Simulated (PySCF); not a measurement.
The aim was a calculation of HBCl$_{2}$S, singlet, at a GFN2-xTB geometry with HF/6-31G*, IEF-PCM(water) in PySCF.

The PySCF input:
```python
from pyscf import gto, scf, solvent

mol = gto.M(
    atom='''
B     0.02336701   -0.01365887    0.00622068
Cl    1.61108875   -0.65022233   -0.19694015
Cl   -0.83184371   -0.30875348    1.48527007
S    -0.71787162    0.94782394   -1.32506760
H    -1.87805486    1.20570022   -0.73163047
''',
    basis='6-31g*',
    verbose=3,
)

mf = scf.RHF(mol)
mf = mf.PCM()
mf.with_solvent.method = 'IEF-PCM'
mf.with_solvent.eps = 1.78
mf.kernel()
```

The log (banner, timings and long lists left out):

```
WARN: PCM is an experimental feature. It is still in testing.
Features and APIs may be changed in the future.

converged SCF energy = -1341.84965788656
```

Question: Find the mistake and give the fix.

Answer: The optical dielectric constant of water was typed for the static one. The run ends without an error, but with the wrong result: -1341.84966 Eh against -1341.85249 Eh for the correct input (1.78 kcal/mol). Mend: 78.3553.
```diff
 mf.with_solvent.method = 'IEF-PCM'
-mf.with_solvent.eps = 1.78
+mf.with_solvent.eps = 78.3553
 mf.kernel()
```
